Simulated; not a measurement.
`[NH2][Y]([Cl])[Cl]` + NH₃ → `[NH2][Y]([NH2])[Cl]` + HCl at 700 K and 1 bar (ligand exchange at a Y–Cl bond).

Program: an electronic-structure code. Geometries: PBE0-D4/def2-TZVP. ΔE: electronic, gas phase. CCSD(T)/CBS adds triple-zeta CCSD(T) − MP2 to the extrapolated MP2 energy (def2 sets, frozen cores). This one scheme is used for every species. Elements past krypton have def2 core potentials. For Y outer-core shells are correlated without core-valence functions, which leaves a few kJ/mol of doubt a bond. Each species was taken in one conformer, which may not be the lowest.

```json
{"species": "`[NH2][Y]([Cl])[Cl]`", "CCSD(T)/CBS energy (Eh)": "-1013.93151", "H − E (kJ/mol)": "131.0", "S (J/(mol·K))": "448.3"}
{"species": "NH₃", "CCSD(T)/CBS energy (Eh)": "-56.50880", "H − E (kJ/mol)": "116.9", "S (J/(mol·K))": "226.5"}
{"species": "`[NH2][Y]([NH2])[Cl]`", "CCSD(T)/CBS energy (Eh)": "-610.00739", "H − E (kJ/mol)": "202.7", "S (J/(mol·K))": "468.9"}
{"species": "HCl", "CCSD(T)/CBS energy (Eh)": "-460.38127", "H − E (kJ/mol)": "38.4", "S (J/(mol·K))": "211.8"}
```

H − E and S are ideal-gas, rigid-rotor, harmonic terms from PBE0-D4/def2-TZVP, for one conformer and one mirror image of each species. 1 Eh = 2625.50 kJ/mol, R = 8.31446 J/(mol·K).

By hand: ΔE, ΔH, ΔS and ΔG.

ΔE = (-610.00739) + (-460.38127) − (-1013.93151) − (-56.50880) = 0.05165 Eh = 135.6 kJ/mol. Δ(H − E) = 202.7 + 38.4 − 131.0 − 116.9 = -6.8, so ΔH = 128.8 kJ/mol. ΔS = 468.9 + 211.8 − 448.3 − 226.5 = 5.9 J/(mol·K). ΔG = 128.8 − 700 × (5.9)/1000 = 124.7 kJ/mol.

By hand: the equilibrium constant, and the temperature at which ΔG would vanish if ΔH and ΔS stayed fixed.

log₁₀ K = −ΔG/(RT ln 10) = -9.3. ΔG = 0 at ΔH/ΔS = 21831 K, far beyond where these terms or the molecules hold.

The number of gas molecules stays the same, so ΔS is small and ΔH decides. A doubt of 5 kJ/mol in ΔE shifts log₁₀ K by 0.4 here. Other conformers and mirror images would add mixing entropy, several J/(mol·K) or more a flexible species. Modes under 60 cm⁻¹, often nearly free rotors, make the harmonic entropy too high. These are equilibria of isolated gas molecules and say nothing of rates. Largest T1 diagnostic: 0.011 (customary marks: 0.02 for closed shells, 0.045 for open ones).

Wall times of runs on species here (2 to 8 atoms): PBE0-D4/def2-TZVP relaxation (4 runs), 0.65 to 21 s each; PBE0-D4/def2-TZVP vibrational analysis (4 runs), 1.5 to 74 s each. They ran on 2 to 4 threads of AMD EPYC 7R13 or Arm Neoverse V1 (where recorded). Some hosts were shared, and the program was a development build.
